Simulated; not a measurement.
`B[SiH](C)CO`, relaxed with RKS PBE0-D4/def2-TZVP in the Gaussian-basis code of the program from a PBE-D4/def2-SVP geometry. The force threshold is 0.005 eV/Å; the program also tests the step.

Total charge 0; spin multiplicity 1.

Start:

```xyz
14

B     1.671    1.029   -0.338
Si   -0.073    0.107   -0.742
C    -1.439    1.084    0.162
C    -0.040   -1.651    0.040
O     0.251   -1.545    1.434
H     2.331    0.736    0.651
H     2.112    1.943   -1.010
H    -0.374    0.045   -2.223
H    -1.422    2.167   -0.070
H    -2.431    0.681   -0.128
H    -1.311    0.943    1.253
H    -1.047   -2.114   -0.044
H     0.660   -2.338   -0.498
H     1.111   -1.088    1.512
```

Question: By how much does the energy fall, and how many steps does the optimiser take? (An estimate is asked.)

Answer: The calculation gave: 1.50 kcal/mol, in 13 steps, 2 of them rejected.

Question: Which bonds change most? (Estimate.)

Answer: The calculation gave: Si2–C4 from 1.924 to 1.898 Å; Si2–C3 from 1.907 to 1.882 Å; B1–H6 from 1.224 to 1.201 Å; B1–H7 from 1.217 to 1.197 Å.

Question: Give the relaxed structure. (Best estimate.)

Answer: Computed: 
```xyz
14

B     1.672    1.037   -0.301
Si   -0.075    0.107   -0.677
C    -1.457    1.102    0.122
C    -0.056   -1.643    0.056
O     0.308   -1.611    1.435
H     2.472    0.634    0.498
H     1.957    2.062   -0.850
H    -0.301    0.025   -2.154
H    -1.452    2.143   -0.207
H    -2.426    0.667   -0.135
H    -1.356    1.081    1.210
H    -1.058   -2.080    0.017
H     0.596   -2.318   -0.515
H     1.177   -1.206    1.502
```

Wall times of runs on this molecule (14 atoms): PBE0-D4/def2-SVP single point, 0.85 s; PBE0-D4/def2-TZVP relaxation, 37 s; PBE0-D4/def2-TZVP vibrational analysis, 2.5 min. They ran on 4 threads of AMD EPYC 9B14. The hosts were shared, so the times are rough. The program was a development build.
